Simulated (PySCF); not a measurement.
Ligand exchange on a metal centre used in film growth or etching (Zr Cl-CH3). Isolated molecules, 0 K electronic values unless said otherwise. One relaxed conformer stands for each flexible species; it need not be the lowest.

These are B3LYP-D3(BJ)/def2-TZVP // BP86-D3(BJ)/def2-SVP in PySCF values and carry that method's errors. B3LYP has the VWN-RPA correlation part, as in Gaussian. 

```json
[
 {"species": "0 of 4 Cl replaced by CH3", "LUMO (eV)": "-2.98", "HOMO–LUMO gap (eV)": "?"},
 {"species": "2 of 4 Cl replaced by CH3 ([Zr(Cl)2(CH3)2])", "LUMO (eV)": "-2.18", "HOMO–LUMO gap (eV)": "5.79"},
 {"species": "3 of 4 Cl replaced by CH3 ([Zr(Cl)(CH3)3])", "LUMO (eV)": "-1.76", "HOMO–LUMO gap (eV)": "5.83"},
 {"species": "4 of 4 Cl replaced by CH3 ([Zr(CH3)4])", "LUMO (eV)": "?", "HOMO–LUMO gap (eV)": "6.16"}
]
```

Question: Fill in the missing entries.

Answer: 
- 0 of 4 Cl replaced by CH3, HOMO–LUMO gap (eV): 6.45
- 4 of 4 Cl replaced by CH3 ([Zr(CH3)4]), LUMO (eV): -1.03
